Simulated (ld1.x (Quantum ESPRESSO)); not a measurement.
polonium: one change to a TM potential, before and after

Po (Z = 84), norm-conserving Troullier–Martins (Kleinman–Bylander form), made with ld1.x (Quantum ESPRESSO) 7.5 (PBE, scalar-relativistic). Core [Xe] 4f14 5d10, reference 6s2 6p4. Waves: 6s (bound): rc 1.50 bohr; 6p (bound): rc 1.95 bohr. Local part: all-electron potential smoothed inside 1.45 bohr (lloc = -1). Core correction: a·sin(br)/r model core inside 0.75 bohr.

Change: all radii but the core radius scaled by about 0.89 (s 1.34, p 1.74 bohr); local potential all-electron potential smoothed inside 1.30 bohr (lloc = -1).

Cutoffs: the cutoffs (Ry, on a coarse ladder) from which the occupation-weighted sum of valence levels, in a spherical-Bessel basis at the reference potential, stays within 10 and 1 mRy of its value at 400 Ry; they do not see the model core or the augmentation charge, which bear on the density cutoff. Errors are all-electron minus pseudo energies relative to the spin-unpolarised reference configuration.

Question: How do hardness, ghosts and transferability respond?

Answer: The potential gets harder (55 Ry and 140 Ry → 120 Ry and 200 Ry); both files keep a bound ghost (d, p, s); of the 7 tests that both files solve, the error grows in 1 and shrinks in 0 by more than 15 % and 0.3 meV (median size 41.0 → 52.3 meV). A smaller radius makes the pseudo-wave follow the all-electron one further in, where it bends more sharply, so more plane waves are needed.

```tsv
quantity	base	changed
cutoff, loose	55 Ry	120 Ry
cutoff, tight	140 Ry	200 Ry
loose cutoff by channel (10 mRy a level)	s 35 Ry, p 25 Ry	s 100 Ry, p 35 Ry
bound ghosts	s, p, d	s, p, d
error for 6s2 6p3, meV [ΔE 9.21 eV]	-12	-12
error for 6s2 6p2, meV [ΔE 26.20 eV]	-63	-65
error for 6s2 6p1, meV [ΔE 51.71 eV]	-194	-204
error for 6s2 6p4.3, meV [ΔE -1.38 eV]	+0.4	+0.4
error for 6s2 6p3.5, meV [ΔE 3.69 eV]	-3.1	-3.0
error for 6s2 6p0, meV [ΔE 86.31 eV]	-457	-490
error for 6s1 6p5, meV [ΔE 11.46 eV]	-41	-52
```

 A true bound ghost makes a file unfit for plane-wave use even where its test errors are small: the radial tests pick states by their node count and pass the ghost by.

Of two timed runs behind this, the shorter took 1.5 s of wall time and the longer 1.6 s, on one thread (processor not recorded).
